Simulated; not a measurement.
A set of 12 reactions (carbene extrusion), with CCSD(T)/CBS values in kJ/mol:

| reaction | ΔE |
| --- | --- |
| `[AlH2][BH]CCl` → `[AlH2][BH]Cl` + `[CH2]` (triplet) | 322.1 |
| `FC[SiH2]CF` → `FC[SiH3]` + `[CH]F` | 380.4 |
| `C[NH][SnH2][OH]` → `[CH2]` (triplet) + `[NH2][SnH2][OH]` | 398.2 |
| `CO[Si]C` → `[CH2]` (triplet) + `C[Si]O` | 379.8 |
| `C=CCB(F)F` → `C=CB(F)F` + `[CH2]` (triplet) | 429.8 |
| `[BH2][AlH][CH2][SiH3]` → `[BH2][AlH][SiH3]` + `[CH2]` (triplet) | 479.7 |
| `B[SiH2]CBr` → `B[SiH2]Br` + `[CH2]` (triplet) | 318.9 |
| `C#CC(F)CCl` → `C#CCCl` + `[CH]F` | 377.7 |
| `CC1CCCC1` → `C1CCCC1` + `[CH2]` (triplet) | 443.6 |
| `COB(O)O[SiH3]` → `[CH2]` (triplet) + `OB(O)O[SiH3]` | 367.6 |
| `F[CH2][SnH2][F]` → `[CH2]` (triplet) + `[F][SnH2][F]` | 287.0 |
| `CCC(C)CO` → `[CH2]` (triplet) + `CCCCO` | 440.8 |

Isolated molecules relaxed with PBE0-D4/def2-TZVP; ΔE leaves out vibrations. CCSD(T)/CBS is the MP2 limit (def2-TZVPP, def2-QZVPP) plus CCSD(T) − MP2 in def2-TZVPP, frozen cores. This one scheme is used for every species. DFT in def2-TZVPP. B3LYP here is the variant with VWN-RPA as its local correlation; programs differ in this. Triplets are unrestricted, without spin–orbit coupling. def2 core potentials past Kr. For Br, Sn outer-core shells are correlated without core-valence functions, which leaves a few kJ/mol of doubt a bond. Scalar relativity is left out up to krypton. Each species was taken in one conformer, which may not be the lowest. Close contacts that the SMILES don't draw, and that count in the energies: Cl···B 2.18 Å in `[AlH2][BH]CCl`.

Problem. Give the mean, mean absolute and largest difference (level minus CCSD(T)/CBS, kJ/mol) for: PBE-D4, r2SCAN-D4, PBE0-D4, ωB97X-V, ωB97M-V, B2PLYP, PBE0, B3LYP, MP2/def2-TZVPP, SCS-MP2/def2-TZVPP, CCSD/def2-TZVPP, HF/def2-QZVPP, MP2/def2-QZVPP, MP2/CBS(def2). (Best estimate.)

Solution. Computed: 
| level | mean | mean absolute | largest |
| --- | --- | --- | --- |
| PBE-D4 | 8.9 | 10.4 | 17.7 |
| r2SCAN-D4 | -15.1 | 21.9 | -26.4 |
| PBE0-D4 | 2.0 | 7.0 | 24.4 |
| ωB97X-V | 10.5 | 10.5 | 15.5 |
| ωB97M-V | 3.2 | 3.6 | 7.8 |
| B2PLYP | -8.6 | 8.6 | -14.5 |
| PBE0 | -4.0 | 9.6 | -19.5 |
| B3LYP | -16.2 | 16.2 | -25.8 |
| MP2/def2-TZVPP | 5.1 | 5.8 | 23.0 |
| SCS-MP2/def2-TZVPP | 2.8 | 2.9 | 7.1 |
| CCSD/def2-TZVPP | -20.0 | 20.0 | -27.3 |
| HF/def2-QZVPP | -133.5 | 133.5 | -168.2 |
| MP2/def2-QZVPP | 10.5 | 10.5 | 25.6 |
| MP2/CBS(def2) | 14.6 | 14.6 | 28.1 |

The largest T1 diagnostic in the set is 0.018, for `[CH]F` (customary mark 0.02).

CCSD(T)/CBS is a level of theory with its own doubt, and the functionals carry their triple-zeta basis error, so these figures describe this set and don't rank the functionals.

Wall times of runs on species here (3 to 18 atoms): PBE-D4/def2-TZVPP single point (26 runs), 0.5 to 3.9 s each on 2 to 4 threads, plus one NVIDIA H100 GPU for 3 of the runs; CCSD(T)/def2-QZVPP single point (3 runs), 4.2 to 8.5 s each on 2 threads, plus one NVIDIA H100 GPU for one of the runs; MP2/def2-QZVPP single point (23 runs), 3.4 to 39 s each on 2 to 4 threads, plus one NVIDIA H100 GPU for 3 of the runs; PBE0-D4/def2-TZVP vibrational analysis (19 runs), 1.9 s to 3.7 min each on 2 to 4 threads. They ran on various AMD EPYC, Arm Neoverse and Intel Xeon processors (where recorded). Some hosts and some GPUs were shared, so the times are rough. The program was a development build.
